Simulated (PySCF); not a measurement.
Predicted microwave data (PBE0/pcSseg-1 in PySCF (dipole) on a GFN2-xTB geometry, gas phase) for one isomer of C5H12O2Si2:

```
Rotational constants : A = 1379, B = 865.6, C = 580.8 MHz
Dipole components    : |μa| = 0.25 D, |μb| = 0.80 D, |μc| = 0.50 D
Inertial defect      : -80.01 u·Å²
κ                    : -0.29
```

Task: Which structure is it? (One computed conformer of each.)
A. `[CH3:1][CH:2]([CH3:3])[O:4][Si@H:5]([OH:6])[C:7]#[C:8][SiH3:9]` with C1–C2–O4–Si5 -95°, C2–O4–Si5–O6 174°, O4–Si5–O6–H -33°
B. `[CH:1]#[C:2][CH2:3][Si@H:4]([O:5][CH3:6])[O:7][SiH2:8][CH3:9]` with C2–C3–Si4–O5 169°, C3–Si4–O5–C6 -173°, C3–Si4–O7–Si8 -43°, Si4–O7–Si8–C9 -50°
C. `[CH2:1]=[CH:2][Si@@H:3]([O:4][CH3:5])[C:6](=[CH2:7])[O:8][SiH3:9]` with C1–C2–Si3–O4 158°, C2–Si3–O4–C5 -60°, C2–Si3–C6–C7 -118°, Si3–C6–O8–Si9 -177°
D. `[CH2:1]=[CH:2][CH2:3][Si@@:4]([OH:5])([SiH3:6])[O:7][CH:8]=[CH2:9]` with C1–C2–C3–Si4 106°, C2–C3–Si4–O5 -68°, C3–Si4–O5–H 50°, C3–Si4–O7–C8 156°, Si4–O7–C8–C9 167°
E. `[CH:1]#[C:2][Si@@H:3]([O:4][CH3:5])[O:6][CH2:7][CH2:8][SiH3:9]` with C2–Si3–O4–C5 -58°, C2–Si3–O6–C7 57°, Si3–O6–C7–C8 -171°, O6–C7–C8–Si9 -37°
F. `[OH:1][CH2:2][CH2:3][C:4]1=[C:5]([CH2:6][OH:7])[SiH2:8][SiH2:9]1` with H–O1–C2–C3 66°, O1–C2–C3–C4 -57°, C2–C3–C4–C5 102°, C4–C5–C6–O7 -77°, C5–C6–O7–H 58°

Result: B. It is C#CC[Si@H](OC)O[SiH2]C, an asymmetric top, point group C1. The candidates at the same level (rigid rotor, commonest isotopes):

```csv
SMILES,A (MHz),B (MHz),C (MHz),μa (D),μb (D),μc (D),Δ (u·Å²),point group,rotor
C=CC[Si@@](O)([SiH3])OC=C,1563,711.6,583.6,1.39,0.10,0.72,-167.50,C1,asymmetric top
OCCC1=C(CO)[SiH2][SiH2]1,1382,1004,687.0,1.13,2.23,1.31,-133.31,C1,asymmetric top
CC(C)O[Si@H](O)C#C[SiH3],1484,570.9,435.9,0.13,2.03,0.55,-66.51,C1,asymmetric top
C#C[Si@@H](OC)OCC[SiH3],1736,640.4,498.1,2.02,1.51,0.34,-65.65,C1,asymmetric top
C#CC[Si@H](OC)O[SiH2]C,1379,865.6,580.8,0.25,0.80,0.50,-80.01,C1,asymmetric top
C=C[Si@@H](OC)C(=C)O[SiH3],1778,673.3,516.3,0.80,0.48,0.28,-55.97,C1,asymmetric top
```

`C=C[Si@@H](OC)C(=C)O[SiH3]` has A 29 % too high; `CC(C)O[Si@H](O)C#C[SiH3]` has B 34 % too low; `C=CC[Si@@](O)([SiH3])OC=C` has B 18 % too low; `C#C[Si@@H](OC)OCC[SiH3]` has B 26 % too low; `OCCC1=C(CO)[SiH2][SiH2]1` has C 18 % too high. No structure here is proved a minimum.

Cost: 6 timed runs behind this (PBE0/pcSseg-1 NMR shielding; inputs of 21 atoms) took 47 s to 2.1 min of wall time each (median 58 s), on one thread of various Arm Neoverse and Intel Xeon processors. The hosts were shared with other jobs.
